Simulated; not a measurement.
Species: Fm18+. Configuration: [Hg] 5f2.

Method: Dirac Kohn-Sham, relativistic LDA (MacDonald-Vosko exchange, VWN5 correlation), spin-unpolarised, spherical densities, finite nucleus; open shells fill j = l - 1/2 first; Fermi nuclear charge, rms radius 5.89 fm (estimated from 0.836 A^(1/3) + 0.57 fm); computed with a radial shooting solver on a logarithmic mesh with Libxc functionals.

Energy parts (eV):
total: -943437.16
kinetic: 1208365.28
electron-nucleus: -2455501.24
Hartree: 315508.99
exchange-correlation: -11810.19

Orbitals (lengths in bohr, moments of r in powers of bohr; <r^-3> diverges for s and p1/2; r(max) is where P^2 peaks):
| orbital | occ. | eigenvalue (eV) | r(max) | <r^-3> | <1/r> | <r^4> |
|---|---|---|---|---|---|---|
| 1s1/2 | 2 | -141346.5 | 0.006971 | - | 142.5 | 1.267e-07 |
| 2s1/2 | 2 | -27607.79 | 0.04278 | - | 36.78 | 0.00001641 |
| 2p1/2 | 2 | -26756.20 | 0.02971 | - | 36.81 | 9.094e-06 |
| 2p3/2 | 4 | -21011.54 | 0.03970 | 47490 | 25.03 | 0.00001992 |
| 3s1/2 | 2 | -7444.459 | 0.1213 | - | 13.25 | 0.0005806 |
| 3p1/2 | 2 | -7046.392 | 0.1115 | - | 13.18 | 0.0004825 |
| 3p3/2 | 4 | -5691.647 | 0.1311 | 12240 | 10.04 | 0.0008515 |
| 3d3/2 | 4 | -5065.683 | 0.1000 | 2203 | 9.956 | 0.0005253 |
| 3d5/2 | 6 | -4803.460 | 0.1051 | 1610 | 9.380 | 0.0006145 |
| 4s1/2 | 2 | -2264.463 | 0.2684 | - | 5.704 | 0.01124 |
| 4p1/2 | 2 | -2078.512 | 0.2633 | - | 5.601 | 0.01115 |
| 4p3/2 | 4 | -1708.731 | 0.3004 | 3397 | 4.521 | 0.01841 |
| 4d3/2 | 4 | -1414.663 | 0.2865 | 586.0 | 4.356 | 0.01825 |
| 4d5/2 | 6 | -1348.414 | 0.2967 | 415.4 | 4.152 | 0.02082 |
| 4f5/2 | 6 | -959.6142 | 0.2467 | 108.5 | 3.923 | 0.01897 |
| 4f7/2 | 8 | -941.0245 | 0.2510 | 100.4 | 3.847 | 0.02018 |
| 5s1/2 | 2 | -804.0351 | 0.5424 | - | 2.635 | 0.1709 |
| 5p1/2 | 2 | -725.6976 | 0.5520 | - | 2.534 | 0.1924 |
| 5p3/2 | 4 | -624.3040 | 0.6222 | 940.4 | 2.135 | 0.3053 |
| 5d3/2 | 4 | -506.6054 | 0.6511 | 146.5 | 1.958 | 0.4078 |
| 5d5/2 | 6 | -490.2480 | 0.6716 | 103.5 | 1.884 | 0.4576 |
| 6s1/2 | 2 | -376.4064 | 1.035 | - | 1.339 | 1.970 |
| 5f5/2 | 2 | -350.6053 | 0.7361 | 21.29 | 1.599 | 0.8096 |
| 5f7/2 | 0 | -347.0211 | 0.7460 | 19.72 | 1.576 | 0.8473 |

The highest occupied level is 5f5/2 at -350.61 eV. For comparison, the ionisation energy in NIST's Atomic Spectra Database is 377 eV (theoretical). In exact Kohn-Sham theory the highest level is minus the ionisation energy, but local and semilocal functionals leave it too shallow, through self-interaction and a potential that decays too fast; potentials with the right tail come closer. The electron density at the nucleus is 1.194e+07 e/bohr^3.

Beside tabulated values, note that spin-unpolarised runs miss the spin-polarisation part of the exchange energy of open shells.

Timing: the calculation behind this took 0.16 s of wall time on one thread (processor not recorded).
